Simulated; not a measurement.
Computed order of ionisation of neptunium. At each step one electron was removed from each of the four highest sub-shells of the ion before, moves of one valence electron (up to charge 6) and mostly the configuration listed by NIST too were tried, and the lowest configuration was kept. Level of theory: Dirac Kohn-Sham, BLYP, spin-unpolarised, spherical densities, finite nucleus; Fermi nuclear charge, rms radius of each element as measured or else 0.836 A^(1/3) + 0.57 fm (a radial shooting solver on a logarithmic mesh with Libxc functionals). Sub-shells are occupied by j as written (lower j first in brackets).

species   lowest configuration found                                                   NIST configuration  margin to the next tried (eV)  IE (eV)  NIST IE (eV)       kind
Np       [Rn] 5f(5/2: 5, 7/2: 0) 7s2  [Rn] 5f(5/2: 4, 7/2: 0) 6d(3/2: 1, 5/2: 0) 7s2 lies 0.706 eV higher                          0.706    6.194         6.266       exp.
Np+      [Rn] 5f(5/2: 5, 7/2: 0) 7s1  [Rn] 5f(5/2: 4, 7/2: 0) 6d(3/2: 1, 5/2: 0) 7s1 lies 1.175 eV higher                          0.024   11.610          11.5  semi-emp.
Np2+         [Rn] 5f(5/2: 5, 7/2: 0)                                                                 same                          1.326   20.457          19.7  semi-emp.
Np3+         [Rn] 5f(5/2: 4, 7/2: 0)                                                                 same                          5.166   34.089          33.8  semi-emp.
Np4+         [Rn] 5f(5/2: 3, 7/2: 0)                                                                 same                          9.001   49.218            48     theory
Np5+         [Rn] 5f(5/2: 2, 7/2: 0)                                                                 same                         13.182   65.580            65     theory
Np6+         [Rn] 5f(5/2: 1, 7/2: 0)                                                                 same                         10.858   83.013            92     theory
Np7+                            [Rn]      [Hg] 5f(5/2: 1, 7/2: 0) 6p(1/2: 2, 3/2: 3) lies 7.996 eV higher                          7.996   106.25           107     theory
Np8+         [Hg] 6p(1/2: 2, 3/2: 3)                                               differs (not computed)                         13.912   120.32           121     theory
Np9+         [Hg] 6p(1/2: 2, 3/2: 2)                                               differs (not computed)                         14.516   134.71           136     theory
Np10+        [Hg] 6p(1/2: 2, 3/2: 1)                                               differs (not computed)                         15.134   149.39           151     theory
Np11+        [Hg] 6p(1/2: 2, 3/2: 0)                                                                 same                         15.763   180.75           179     theory
Np12+        [Hg] 6p(1/2: 1, 3/2: 0)                                                                 same                         23.060   197.35           196     theory
Np13+                           [Hg]                                                                 same                         23.523   238.20           233     theory

Reference values: NIST Atomic Spectra Database (exp. = measured, semi-emp. = semi-empirical, theory = theoretical value adopted there). Spin polarisation and multiplet splitting are left out, so open shells lie too high by an amount that depends on their filling. Tried without a valid solution: [Rn] 5f(5/2: 6, 7/2: 0) 7s1.

Beside tabulated values, note that spin-unpolarised runs miss the spin-polarisation part of the exchange energy of open shells.

Timing: 15 timed runs behind this took 0.17 to 0.31 s of wall time each (median 0.24 s), on one thread (processor not recorded).
